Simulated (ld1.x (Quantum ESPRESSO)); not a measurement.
Configuration tests for manganese (PAW)

```json
{"Element": "Mn (Z = 25)", "Generator": "ld1.x (Quantum ESPRESSO) 7.5", "Type": "PAW", "Functional": "PBE", "Relativity": "scalar-relativistic", "Frozen core": "[Ne]", "Valence charge": "15", "Reference configuration": "3s2 3p6 3d4 4s0 4p0 (charge +3)", "Partial waves": "3s (bound): rcut 1.45, rcutus 1.55 bohr; 4s (bound, empty): rcut 1.45, rcutus 1.55 bohr; 3p (bound): rcut 1.35, rcutus 1.80 bohr; 4p (bound, empty): rcut 1.35, rcutus 1.80 bohr; 3d (bound): rcut 1.40, rcutus 1.65 bohr; 3d channel at -2.1 Ry: rcut 1.40, rcutus 1.65 bohr", "Local potential": "all-electron potential smoothed inside 1.15 bohr (lloc = -1)", "Core correction": "Bessel-smoothed model core inside 1.30 bohr", "Augmentation charge": "PSQ, inside the norm-conserving radii"}
```

Energies are relative to the spin-unpolarised reference configuration 3s2 3p6 3d4 4s0 4p0; without spin polarisation the order of configurations can differ from experiment. Not all tests gave a result: test run stopped at test 4 of 7 (negative rho). The frozen-core shift is the all-electron ΔE with the core orbitals held at their reference shape minus the fully relaxed ΔE.

```csv
valence configuration,charge,ΔE all-electron (eV),error AE − PS (meV),frozen-core shift (meV)
3s2 3p6 3d5 4s2 4p0,0,-56.534,-1.4,+1.0
3s2 3p6 3d5 4s1 4p0,+1,-48.118,-2.6,+1.8
3s2 3p6 3d5 4s0 4p0,+2,-32.519,-5.4,+3.1
```

Levels in the configuration 3s2 3p6 3d5 4s0 4p0:

```tsv
level	all-electron (eV)	pseudo (eV)
3s	-103.702	-103.689
3p	-72.429	-72.419
3d	-24.318	-24.310
```

Cost: the run behind this needed 2.7 s of wall time on one thread (processor not recorded).
